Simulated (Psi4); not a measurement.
Input for Psi4:
```
memory 2 GB

molecule {
0 1
  B    -0.91491923    0.11210003   -0.01661920
  N     0.73087909   -0.08955061    0.01327617
  H    -1.31399349   -0.64168266   -0.84737361
  H    -1.09154966    1.25500958   -0.29974635
  H    -1.29004994   -0.16052617    1.07999077
  H     0.93390981   -1.05286399    0.25124010
  H     1.12008257    0.53455889    0.70957279
  H     1.10004319    0.13185843   -0.90352092
}

set basis def2-sv(p)

energy('scan')
print_variables()
```

Task: Predict the number of basis functions from SCAN/def2-SV(P) run with Psi4 1.11.

Result: 40

Task: What is the computed total energy (SCAN/def2-SV(P))?

Result: -83.077523 Ha

Task: Give the nuclear repulsion energy at the level SCAN/def2-SV(P).

Result: 40.7880 Eh

Task: Estimate the dipole moment that SCAN/def2-SV(P) returns for this input.

Result: 5.64 D
